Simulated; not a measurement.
Reactions of C$_{2}$H$_{7}$BO$_{3}$, SMILES `COB(O)OC`.

Program: an electronic-structure code. Geometries: PBE0-D4/def2-TZVP. ΔE: electronic, gas phase. CCSD(T)/CBS adds triple-zeta CCSD(T) − MP2 to the extrapolated MP2 energy (def2 sets, frozen cores). This one scheme is used for every species. Functionals use def2-TZVPP. No spin–orbit coupling; open shells (•) take unrestricted orbitals. For Br, Se outer-core shells are correlated without core-valence functions, which leaves a few kJ/mol of doubt a bond. Scalar relativity is left out up to krypton. One conformer a species, not always the lowest.

```tsv
reaction	CCSD/CBS(def2) (kJ/mol)	ωB97M-V (kJ/mol)
`COB(O)OC` + HCl → `COB(Cl)OC` + H₂O	36	36
`COB(O)OC` → `CO[B]O`• + `C[O]`•	587	590
`COB(O)OC` + `C[Se][SiH2]O` → `CO[SiH2][Se]C` + `COB(O)O`	-5	-6
`COB(O)OC` + H₂ → `COBO` + CH₃OH	100	104
`COB(O)OC` + HBr → `COB(Br)OC` + H₂O	42	46
`COB(O)OC` + `O[SiH3]` → `COB(O)O[SiH3]` + CH₃OH	9	10
`COB(O)OC` + CH₃OH → `COB(OC)OC` + H₂O	-5	-3
`COB(O)OC` + H–F → `COB(O)F` + CH₃OH	-13	-16
`COB(O)OC` + H₂S → `COB(S)OC` + H₂O	62	63
`COB(O)OC` + HBr → `COB(O)Br` + CH₃OH	50	50
```

Give the CCSD(T)/CBS values in the same order. (Best estimate.)

The calculation gave: 33, 596, -6, 103, 39, 9, -6, -11, 57, 47 kJ/mol.

Largest T1 diagnostic: 0.019, for `C[O]`•.

Wall times of runs on species here: PBE0-D4/def2-TZVP relaxation (22 runs), 0.15 s to 3.1 min each. They ran on 2 to 4 threads of various AMD EPYC, Arm Neoverse and Intel Xeon processors (where recorded), plus one NVIDIA H100 GPU for 5 of the runs. Some shared hosts and GPUs; development build.
